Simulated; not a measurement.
Reactions of `[CH3][Al]([F])[O][GeH3]`.

Isolated molecules relaxed with PBE0-D4/def2-TZVP; ΔE leaves out vibrations. CCSD(T)/CBS is the MP2 limit (def2-TZVPP, def2-QZVPP) plus CCSD(T) − MP2 in def2-TZVPP, frozen cores. This one scheme is used for every species. Functionals use def2-TZVPP. Elements past krypton have def2 core potentials. For Ge, I outer-core shells are correlated without core-valence functions, which leaves a few kJ/mol of doubt a bond. Scalar relativity is left out up to krypton. One conformer a species, not always the lowest.

| reaction | B2PLYP (kJ/mol) | PBE0-D4 (kJ/mol) |
| --- | --- | --- |
| `[CH3][Al]([F])[O][GeH3]` + `CB[SiH2]O` → `C[BH][Al]([CH3])[F]` + `O[SiH2][O][GeH3]` | 42 | 41 |
| `[CH3][Al]([F])[O][GeH3]` + CH₃SH → `C[S][Al]([CH3])[F]` + `[OH][GeH3]` | 57 | 42 |
| `[CH3][Al]([F])[O][GeH3]` → `[CH3][Al]([OH])[F]` + `[GeH2]` | 199 | 205 |
| `[CH3][Al]([F])[O][GeH3]` + `BC` → `C[BH][Al]([CH3])[F]` + `[OH][GeH3]` | 199 | 179 |
| `[CH3][Al]([F])[O][GeH3]` + HI → `[CH3][Al]([F])[I]` + `[OH][GeH3]` | 8 | -6 |

Task: Give the CCSD(T)/CBS values in the same order. (An estimate is asked.)

Result: The calculation gave: 39, 51, 203, 193, 1 kJ/mol.

Largest T1 diagnostic: 0.012, for `[CH3][Al]([F])[O][GeH3]`.

Wall-clock times of runs on species here (2 to 12 atoms): PBE0-D4/def2-TZVPP single point (12 runs), 0.35 to 4.5 s each; PBE0-D4/def2-TZVP vibrational analysis (11 runs), 3 s to 2.7 min each. They ran on 2 to 4 threads of various AMD EPYC, Arm Neoverse and Intel Xeon processors (where recorded). Some hosts were shared, so the times are rough. The program was a development build.
